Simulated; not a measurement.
## Nudged elastic band run: BBrFH₃

input.yaml

```yaml
crystal:
  periodic: [false, false, false]
  atoms:
    - { symbol: B, position_ang: [-0.007573, 0.301353, -0.065902] }
    - { symbol: F, position_ang: [-0.016176, 0.713718, 1.193146] }
    - { symbol: H, position_ang: [1.06329, 0.202155, -0.616893] }
    - { symbol: H, position_ang: [-1.073863, 0.13271, -0.608865] }
    - { symbol: Br, position_ang: [0.093926, -2.645766, 0.879434] }
    - { symbol: H, position_ang: [0.085095, -1.98737, 2.14138] }
basis:
  gaussian: { orbitals: def2-SVP }
hamiltonian:
  xc: pbe0
neb:
  order_check: false
  images: 2
  f_tol: 0.05
  max_iterations: 60
  climbing: false
  final_atoms:
    - { symbol: B, position_ang: [0.01592036, -0.39835758, -0.11311491] }
    - { symbol: F, position_ang: [0.00906014, 0.11426416, 1.68466357] }
    - { symbol: H, position_ang: [1.0575917, 0.09046021, -0.45584844] }
    - { symbol: H, position_ang: [-1.05930733, 0.02098289, -0.44410563] }
    - { symbol: Br, position_ang: [0.08153756, -2.34023383, 0.23971481] }
    - { symbol: H, position_ang: [0.03989656, -0.77031585, 2.01099061] }
  initial_path:
    images:
      - { positions_ang: [[-0.007573, 0.301353, -0.065902], [-0.016176, 0.713718, 1.193146], [1.06329, 0.202155, -0.616893], [-1.073863, 0.13271, -0.608865], [0.093926, -2.645766, 0.879434], [0.085095, -1.98737, 2.14138]] }
      - { positions_ang: [[-0.00359329, 0.10359486, -0.01834511], [-0.00531671, 0.23009542, 1.51461641], [1.03995161, 0.07582315, -0.59934844], [-1.04642921, 0.04989208, -0.59528761], [0.09892572, -2.36241175, 0.77405505], [0.06116088, -1.38019376, 1.8466097]] }
      - { positions_ang: [[0.00423783, -0.129642, -0.03408274], [0.00309534, 0.03027747, 1.6784556], [1.03805218, 0.03859156, -0.54566693], [-1.04157732, 0.01264971, -0.54036782], [0.09479624, -2.2605677, 0.56081532], [0.04609473, -0.97450904, 1.80314657]] }
      - { positions_ang: [[0.01592036, -0.39835758, -0.11311491], [0.00906014, 0.11426416, 1.68466357], [1.0575917, 0.09046021, -0.45584844], [-1.05930733, 0.02098289, -0.44410563], [0.08153756, -2.34023383, 0.23971481], [0.03989656, -0.77031585, 2.01099061]] }
```

Run as:

```bash
$ dft run input.yaml --threads 1 --pin off --max-ram 2048MiB --backend cpu --events-out ev --progress --plain --runs-dir out
```

Output, in part (warnings, iteration lines, the closing report on the highest movable image, with atoms numbered from 0):

```
NEB end point (image 0): max|allowed force component| = 8.206e-3 eV/Å (the criterion of neb.relax_end_points is 1.000e-2)
NEB end point (image 3): max|allowed force component| = 2.184e-2 eV/Å (the criterion of neb.relax_end_points is 1.000e-2)
NEB iter   1: max|band force component| = 3.640e0 eV/Å  barrier→ = 1.1234 eV  barrier← = 0.5802 eV  Δτ_max = 0.2000 Å  (94 SCF iters)
NEB iter   2: max|band force component| = 2.527e0 eV/Å  barrier→ = 0.9599 eV  barrier← = 0.4167 eV  Δτ_max = 0.0865 Å  (62 SCF iters)
NEB iter   3: max|band force component| = 1.303e0 eV/Å  barrier→ = 1.0886 eV  barrier← = 0.5454 eV  Δτ_max = 0.1532 Å  (56 SCF iters)
NEB iter   4: max|band force component| = 1.307e0 eV/Å  barrier→ = 0.9811 eV  barrier← = 0.4379 eV  Δτ_max = 0.0483 Å  (55 SCF iters)
NEB iter   5: max|band force component| = 1.208e0 eV/Å  barrier→ = 0.9102 eV  barrier← = 0.3669 eV  Δτ_max = 0.0972 Å  (59 SCF iters)
NEB iter   6: max|band force component| = 7.621e-1 eV/Å  barrier→ = 0.8119 eV  barrier← = 0.2687 eV  Δτ_max = 0.0287 Å  (59 SCF iters)
NEB iter   7: max|band force component| = 2.288e-1 eV/Å  barrier→ = 0.7813 eV  barrier← = 0.2381 eV  Δτ_max = 0.0268 Å  (54 SCF iters)
NEB iter   8: max|band force component| = 3.314e-1 eV/Å  barrier→ = 0.7758 eV  barrier← = 0.2326 eV  Δτ_max = 0.0135 Å  (59 SCF iters)
NEB iter   9: max|band force component| = 7.193e-2 eV/Å  barrier→ = 0.7740 eV  barrier← = 0.2308 eV  Δτ_max = 0.0135 Å  (60 SCF iters)
NEB iter  10: max|band force component| = 4.274e-2 eV/Å  barrier→ = 0.7729 eV  barrier← = 0.2297 eV  Δτ_max = 0.0000 Å  (104 SCF iters)
Total energy: -73465.53488484 eV, -2699.8086102898 hartree
Atom 0 at     0.010066    -0.151506     0.061982 Å, force    -0.019319     0.334266     0.152983 eV/Å
Atom 1 at     0.004163     0.199901     1.505292 Å, force    -0.002191     0.141925    -0.196864 eV/Å
Atom 2 at     1.064625     0.071654    -0.467282 Å, force     0.003273     0.014091    -0.016612 eV/Å
Atom 3 at    -1.061805     0.004011    -0.457139 Å, force     0.001856     0.009397    -0.019973 eV/Å
Atom 4 at     0.082075    -2.300878     0.607373 Å, force     0.000010    -0.044123     0.345096 eV/Å
Atom 5 at     0.045575    -1.106381     1.672074 Å, force     0.016370    -0.455555    -0.264630 eV/Å
Dipole moment:     0.005337    -0.151799     0.117287 e Å
```

The forces met the threshold. No image climbed, so the highest image needn't sit at the top of the path. So few images can step over the top or miss a turn of the path. The orbitals stay closed-shell, which can raise the energy where a bond breaks towards radicals; this wasn't checked here.

Final band (atoms are numbered from 1 in the order of the input):

| image | path coordinate (Å) | energy (kJ/mol) | Br5–H6 (Å) | B1–Br5 (Å) | F2–H6 (Å) |
| --- | --- | --- | --- | --- | --- |
| 0 | 0.00 | 0.0 | 1.42 | 3.10 | 2.86 |
| 1 | 0.70 | 8.2 | 1.43 | 2.81 | 2.06 |
| 2 | 1.41 | 74.6 | 1.60 | 2.22 | 1.32 |
| 3 | 2.11 | 52.4 | 2.37 | 1.97 | 0.94 |

The run took 54 s on 1 thread of Arm Neoverse V1 (shared host), peak memory 0.17 GiB.
